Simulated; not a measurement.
The numbers below are computed, except where a source is named.
Cr IV, configuration [Ar] 3d3. Code: a radial shooting solver on a logarithmic mesh with Libxc functionals. Model: scalar-relativistic Kohn-Sham, SCAN, spin-unpolarised, spherical densities, finite nucleus; meta-GGA in the generalised Kohn-Sham scheme; Fermi nuclear charge, rms radius 3.6452 fm.

Normalised radial functions P(r) = r R(r), r in bohr:

r	1s	3p
0.002731	0.6167	0.0013
0.003556	0.7840	0.0021
0.004668	0.9978	0.0035
0.006078	1.2510	0.0058
0.007914	1.5526	0.0095
0.01031	1.9014	0.0154
0.01342	2.2889	0.0250
0.01761	2.7065	0.0406
0.02293	3.0917	0.0642
0.02986	3.4001	0.0996
0.03889	3.5598	0.1510
0.05063	3.4973	0.2217
0.06646	3.1502	0.3152
0.08654	2.5535	0.4197
0.1127	1.8040	0.5181
0.1467	1.0662	0.5746
0.1926	0.4903	0.5364
0.2508	0.1711	0.3543
0.3266	0.0409	0.0145
0.4252	0.0059	-0.4337
0.5537	0.0005	-0.8587
0.7268	0.0000	-1.1017
0.9464	0.0000	-1.0539
1.232	0.0000	-0.7828
1.605	0.0000	-0.4455
2.089	0.0000	-0.1859
2.743	0.0000	-0.0504
3.571	0.0000	-0.0086
4.65	0.0000	-0.0008
6.055	0.0000	0.0000
7.884	0.0000	0.0000

1s: eigenvalue -5943.2 eV, 0 radial nodes, <r> = 0.0636 bohr, 90 % of the charge inside 0.114 bohr. 3p: eigenvalue -85.274 eV, 1 radial node at r = 0.330 bohr, <r> = 0.938 bohr, 90 % of the charge inside 1.43 bohr.

Empty levels of this run are not shown, since the potential may be unsettled where no density lies.

The calculation behind this took 0.11 s on one thread (processor not recorded).
